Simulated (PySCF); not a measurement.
Ranking problems on computed properties.

Species are written as SMILES; each is one conformer at its optimised geometry, gas phase, non-relativistic unless stated; the electronic structure was computed with PySCF and density fitting.

The conformers computed, where there is a choice (atom-mapped SMILES and torsion angles):
- `[O:1]=[C:2]=[C:3]([Cl:4])[C:5]([F:6])([F:7])[F:8]`: C2–C3–C5–F6 -120°
- `[CH3:1][O:2][c:3]1[s:4][n:5][n:6][c:7]1[CH3:8]`: C1–O2–C3–S4 0°
- `[CH3:1][C:2]([F:3])([F:4])[C:5](=[O:6])[Cl:7]`: C1–C2–C5–O6 -97°
- `[CH2:1]=[CH:2][C:3]#[C:4][C:5]#[C:6][CH2:7][SiH:8][F:9]`: C6–C7–Si8–F9 -159°
- `[H]/[C:1]=[CH:2]\[C:3]#[C:4][C:5]#[C:6][CH2:7][SiH2:8][F:9]`: C6–C7–Si8–F9 179°

Question: Rank by HOMO energy, highest first (CAM-B3LYP/def2-SVPD at GFN2-xTB geometries).
A. `O=C=C(Cl)C(F)(F)F`
B. `P(=C)(C)(C)C#C`
C. `c1(OC)c(C)nns1`
D. `CC(F)(F)C(=O)Cl`

Answer: B (-6.61 eV), C (-8.23 eV), A (-9.28 eV), D (-10.57 eV).

Question: Rank by smallest rotational constant, highest first (GFN2-xTB).
A. `C#CP(=C)(C)C`
B. `C=[C]C1=CCCC1=O` [radical]
C. `C=CC#CC#CC[SiH]F` [radical]
D. `[CH2]C(=O)C#CC(=C)C` [radical]
E. `CC(F)(F)C(=O)Cl`
F. `C[C@@H]1C=C(Cl)[C](Cl)[C@H]1F` [radical]
G. `O=C=C(Cl)C(F)(F)F`
H. `CC1=C[C@@H]2[C]=C[C@H]1O2` [radical]

Answer: A (2.090 GHz), H (1.979 GHz), E (1.477 GHz), B (1.206 GHz), G (1.041 GHz), D (0.792 GHz), F (0.651 GHz), C (0.321 GHz).

By how much do the two ends of that ranking differ?

By 1.769 GHz, between `C#CP(=C)(C)C` and `C=CC#CC#CC[SiH]F` [doublet state].

Question: Rank by electronic spatial extent ⟨r²⟩ about the centre of nuclear charge, lowest first (CAM-B3LYP/def2-SVPD at GFN2-xTB geometries).
A. `COc1snnc1C`
B. `CP(C#C)(=C)C`
C. `O=C=C(Cl)C(F)(F)F`
D. `CC(F)(F)C(=O)Cl`

Answer: B (759 bohr²), D (823 bohr²), C (1032 bohr²), A (1066 bohr²).

By how much do the two ends of that ranking differ?

By 307 bohr², between `COc1snnc1C` and `C#CP(=C)(C)C`.

Question: Rank by lowest singlet excitation, lowest first (TDDFT CAM-B3LYP/def2-SVPD at GFN2-xTB geometries).
A. `CC(F)(F)C(=O)Cl`
B. `O=C=C(Cl)C(F)(F)F`
C. `C(#C)P(C)(C)=C`
D. `COC1=C(C)N=NS1`

Answer: B (2.98 eV), D (4.28 eV), C (4.42 eV), A (4.91 eV).

Give the two extremes of that set as wavelengths.

`O=C=C(Cl)C(F)(F)F`: 415 nm; `CC(F)(F)C(=O)Cl`: 253 nm.

Question: Rank by isotropic g value, lowest first (unrestricted B3LYP/pcH-1, mean-field spin–orbit at GFN2-xTB geometries).
A. `[CH2]C(=O)C#CC(=C)C` [radical]
B. `C=CC#CC#CC[SiH]F` [radical]
C. `[H]/[C]=C\C#CC#CC[SiH2]F` [radical]
D. `C[C@@H]1C=C(Cl)[C](Cl)[C@H]1F` [radical]

Answer: C (2.00223), B (2.00253), D (2.00418), A (2.00499).

Question: Rank by dipole moment, lowest first (CAM-B3LYP/def2-SVPD at GFN2-xTB geometries).
A. `C#CP(=C)(C)C`
B. `CC(F)(F)C(=O)Cl`
C. `O=C=C(Cl)C(F)(F)F`
D. `s1nnc(C)c1OC`

Answer: C (1.17 D), B (2.68 D), A (3.31 D), D (4.62 D).

Time and hardware: 10 timed runs behind this (inputs of 8 to 15 atoms) took 27 s to 2.2 min of wall time each (median 64 s), on one thread of Arm Neoverse V1 or Arm Neoverse V2 (where recorded). Some hosts were shared, so the times are rough.
